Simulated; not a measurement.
GaMe2(nacnacH) (C₅H₁₁GaN₂). Charge 0, multiplicity 1. Geometry PBE0-D4/def2-SVP, basis def2-TZVP.

```csv
run,HOMO (eV),LUMO (eV)
A,-4.88,-2.04
B,-4.81,-1.95
C,-5.06,-1.91
D,-5.50,-1.54
E,-5.89,-1.16
```

HSE06 is defined as in plane-wave codes, on full-range PBE exchange.

Question: The runs used HSE06, PBE, PBE0, r2SCAN, revPBE. Estimate which is which.

Answer: A PBE (0 % exact exchange); B revPBE (0 % exact exchange); C r2SCAN (0 % exact exchange); D HSE06 (range-separated); E PBE0 (25 % exact exchange). Exact exchange lowers occupied and raises empty levels; among semilocal functionals meta-GGAs tend to open the gap a little, and such runs are hard to tell apart. The gap grows from 2.84 eV (PBE) to 4.73 eV (PBE0).

Timing: 5 timed runs behind this (inputs of 19 atoms) took 6.5 to 13 s of wall time each (median 12 s), on 4 threads of Arm Neoverse V1. The hosts were shared, so the times are rough. The program was a development build.
